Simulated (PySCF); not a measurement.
Job file and geometry (Å, from GFN2-xTB) of an NMR shielding run on SMILES [As](C[SiH2]NC)([SiH3])[SiH3], C₂H₁₄AsNSi₃, GIAO PBE0/pcSseg-1 NMR shielding, non-relativistic, gas phase in PySCF 2.14.0, density-fitted response routines; density fitting, a coarse starting grid and PySCF grid level 2 are the driver's defaults:

```
$ OMP_NUM_THREADS=1 python probes_run.py task.json out

{"job": {"kind": "nmr", "xc": "PBE0", "basis": "pcSseg-1"}, "charge": 0, "multiplicity": 1}
C      2.849135    -0.733778    -0.082813
N      2.124313    -0.207275     1.052052
Si     1.270841     1.288037     1.022576
C      0.020968     1.187167    -0.403589
As    -0.706322    -0.644994    -0.690859
Si    -2.415580     0.012128    -2.117180
Si    -1.977218    -0.805188     1.233348
H      2.966508    -1.814466     0.019511
H      2.276606    -0.533960    -0.990664
H      3.843067    -0.285893    -0.196584
H      2.594339    -0.432544     1.916286
H      0.614415     1.345290     2.332434
H      2.101421     2.495457     0.825099
H      0.490022     1.512024    -1.337550
H     -0.795790     1.886220    -0.207826
H     -3.256185     1.117956    -1.626488
H     -1.849175     0.481813    -3.393888
H     -3.314862    -1.104051    -2.435457
H     -1.155515    -1.191672     2.389008
H     -3.014668    -1.838020     1.083094
H     -2.675239     0.437395     1.609020
```

**Question.** What does the program print?

**Answer.** 
```
coarse grid: 76656 points
cycle   1  E = -3242.6140626842  dE = -5.838e-01  |g| = 7.918e-01  |ddm| = 4.177e+00
cycle   2  E = -3242.5822005699  dE =  3.186e-02  |g| = 7.342e-01  |ddm| = 1.040e+00
cycle   3  E = -3242.6641153174  dE = -8.191e-02  |g| = 1.842e-01  |ddm| = 8.010e-01
cycle   4  E = -3242.6719251788  dE = -7.810e-03  |g| = 4.129e-02  |ddm| = 1.986e-01
cycle   5  E = -3242.6721465422  dE = -2.214e-04  |g| = 6.834e-03  |ddm| = 3.514e-02
cycle   6  E = -3242.6721547896  dE = -8.247e-06  |g| = 1.728e-03  |ddm| = 1.077e-02
final grid: 157472 points
cycle   7  E = -3242.6721844135  dE =  1.635e-07  |g| = 2.141e-03  |ddm| = 6.643e-03
cycle   8  E = -3242.6721838582  dE =  5.553e-07  |g| = 2.881e-03  |ddm| = 7.432e-03
cycle   9  E = -3242.6721856991  dE = -1.841e-06  |g| = 2.182e-04  |ddm| = 3.827e-03
cycle  10  E = -3242.6721857095  dE = -1.041e-08  |g| = 1.493e-05  |ddm| = 2.669e-04
cycle  11  E = -3242.6721857096  dE = -5.093e-11  |g| = 5.637e-06  |ddm| = 2.038e-05
converged SCF energy = -3242.6721857096

GIAO shielding tensors (ppm)
atom      isotropic    diamagn.    paramagn.     s11        s22        s33       span
  0 C      154.390     243.831     -89.441    131.652    148.509    183.009     51.357
  1 N      249.457     321.268     -71.811    219.437    238.619    290.314     70.877
  2 Si     383.700     880.808    -497.108    335.202    376.036    439.863    104.661
  3 C      184.779     256.544     -71.766    169.210    180.736    204.391     35.181
  4 As    1901.493    2879.626    -978.133   1730.455   1778.752   2195.273    464.819
  5 Si     423.833     880.158    -456.324    375.062    411.197    485.241    110.179
  6 Si     425.723     881.037    -455.314    371.399    424.903    480.869    109.470
  7 H       28.797      29.118      -0.321     24.572     25.989     35.831     11.259
  8 H       29.035      31.536      -2.501     23.147     31.465     32.492      9.344
  9 H       28.988      27.152       1.837     23.465     26.485     37.016     13.551
 10 H       31.790      31.539       0.251     22.227     29.345     43.798     21.571
 11 H       27.084      30.752      -3.667     23.608     25.527     32.118      8.510
 12 H       26.630      29.069      -2.438     22.102     24.516     33.273     11.171
 13 H       30.637      33.115      -2.479     24.834     27.887     39.189     14.355
 14 H       31.028      33.336      -2.308     24.415     29.817     38.851     14.437
 15 H       27.715      28.859      -1.144     23.717     25.594     33.835     10.118
 16 H       27.582      28.929      -1.347     23.426     25.174     34.146     10.720
 17 H       27.612      28.819      -1.207     23.466     24.592     34.776     11.310
 18 H       27.392      30.059      -2.668     22.763     25.888     33.524     10.761
 19 H       27.623      29.525      -1.901     23.540     24.771     34.560     11.020
 20 H       27.737      30.029      -2.291     24.097     25.211     33.904      9.808
```

Relativistic effects, spin–orbit coupling among them, are left out; they matter for As and for the light atoms bonded to it.

Size and cost of the density-fitted run: 234 basis functions, 85 s wall time on 1 thread of an Arm Neoverse V1, shared host; peak memory 1.1 GiB.
